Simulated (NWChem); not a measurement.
System: BPH₆; SMILES of its parts B.P

NWChem input:

```
start job
memory heap 200 mb stack 900 mb global 1100 mb
geometry units angstroms noautosym nocenter noautoz
  B      0.000000     0.000000    -1.363729
  H      0.762684     0.907148    -1.654109
  H      0.404271    -1.114077    -1.654109
  H     -1.166955     0.206929    -1.654109
  P      0.000000     0.000000     0.557940
  H      1.230544    -0.218160     1.225484
  H     -0.804204    -0.956603     1.225484
  H     -0.426340     1.174762     1.225484
end
basis spherical
  B library 6-31g*
  H library 6-31g*
  P library 6-31g*
end
dft
  xc hfexch
  iterations 150
  mulliken
end
task dft energy
esp
  recalculate
  probe 0.07
  range 0.3
  factor 1.0
  spacing 0.02
end
task esp
```

Output (shortened):

```
             Northwest Computational Chemistry Package (NWChem) 7.3.0
             --------------------------------------------------------

                             Geometry "geometry" -> ""
                             -------------------------

 Output coordinates in angstroms (scale by  1.889725989 to convert to a.u.)

  No.       Tag          Charge          X              Y              Z
 ---- ---------------- ---------- -------------- -------------- --------------
    1 B                    5.0000     0.00000000     0.00000000    -1.36372900
    2 H                    1.0000     0.76268400     0.90714800    -1.65410900
    3 H                    1.0000     0.40427100    -1.11407700    -1.65410900
    4 H                    1.0000    -1.16695500     0.20692900    -1.65410900
    5 P                   15.0000     0.00000000     0.00000000     0.55794000
    6 H                    1.0000     1.23054400    -0.21816000     1.22548400
    7 H                    1.0000    -0.80420400    -0.95660300     1.22548400
    8 H                    1.0000    -0.42634000     1.17476200     1.22548400

 Effective nuclear repulsion energy (a.u.)      59.1582682980

  xc_inp: hfexch multiplicative factor not found.

                                 NWChem DFT Module
                                 -----------------

 Summary of "ao basis" -> "ao basis" (spherical)
 ------------------------------------------------------------------------------
       Tag                 Description            Shells   Functions and Types
 ---------------- ------------------------------  ------  ---------------------
 B                           6-31g*                  6       14   3s2p1d
 H                           6-31g*                  2        2   2s
 P                           6-31g*                  8       18   4s3p1d

            General Information
            -------------------
          SCF calculation type: DFT
          Wavefunction type:  closed shell.
          No. of atoms     :     8
          No. of electrons :    26
           Alpha electrons :    13
            Beta electrons :    13
          Charge           :     0
          Spin multiplicity:     1
          Use of symmetry is: off; symmetry adaption is: off
          Maximum number of iterations: 150
          AO basis - number of functions:    44
                     number of shells:    26
          Convergence on energy requested:  1.00D-06
          Convergence on density requested:  1.00D-05
          Convergence on gradient requested:  5.00D-04

              XC Information
              --------------
                     Hartree-Fock (Exact) Exchange  1.000

      Superposition of Atomic Density Guess
      -------------------------------------

 Sum of atomic energies:        -368.14561059

      Non-variational initial energy
      ------------------------------

 Total energy =    -369.080148
 1-e energy   =    -623.953564
 2-e energy   =     195.715147
 HOMO         =      -0.374752
 LUMO         =       0.112176

     ---------------------------------------------
      Total Density - Mulliken Population Analysis
     ---------------------------------------------

    Atom       Charge   Shell Charges
 -----------   ------   -------------------------------------------------------
    1 B    5     5.60   2.00  0.63  1.54  0.59  0.80  0.04
    2 H    1     1.00   0.49  0.51
    3 H    1     1.00   0.49  0.51
    4 H    1     1.00   0.49  0.51
    5 P   15    14.76   2.00  2.00  5.98  1.10  2.29  0.42  0.89  0.09
    6 H    1     0.88   0.44  0.44
    7 H    1     0.88   0.44  0.44
    8 H    1     0.88   0.44  0.44

[...]

                     NWChem Electrostatic Potential Fit Module
                     -----------------------------------------

 Atom parameters

 Number of atoms is                                    8
 Number of basis functions is                         44

 Grid parameters

 Maximum number of grid points is                  37438
 Number of grid points is                          37437
 Grid range                                     0.300000 nm
 Grid spacing                                   0.020000 nm
 Probe radius                                   0.070000 nm
 Atom radius factor                             1.000000

 Atomic radii

    1    0.100000
    5    0.158000
   15    0.180000
 FASTESP  F
  using M.O. file = ./job.movecs

    Atom              Coordinates                           Charge

                                                  ESP

    1 B     0.000000    0.000000   -0.136373   -0.032795
    2 H     0.076268    0.090715   -0.165411   -0.143089
    3 H     0.040427   -0.111408   -0.165411   -0.141094
    4 H    -0.116696    0.020693   -0.165411   -0.142250
    5 P     0.000000    0.000000    0.055794    0.575321
    6 H     0.123054   -0.021816    0.122548   -0.038709
    7 H    -0.080420   -0.095660    0.122548   -0.039012
    8 H    -0.042634    0.117476    0.122548   -0.038373
                                            ------------
                                               -0.000000

 Dipole moment                                  1.755207

 Quadrupole moment Qxx                          1.313241
                   Qyy                          1.327898
                   Qzz                         -2.641139

 RMS deviation kJ/mol                           0.064318

 RRMS %                                        18.327617
```

Level: Hartree-Fock/6-31G* (spherical d). All runs use the structure optimised with PBE0/def2-SVP.
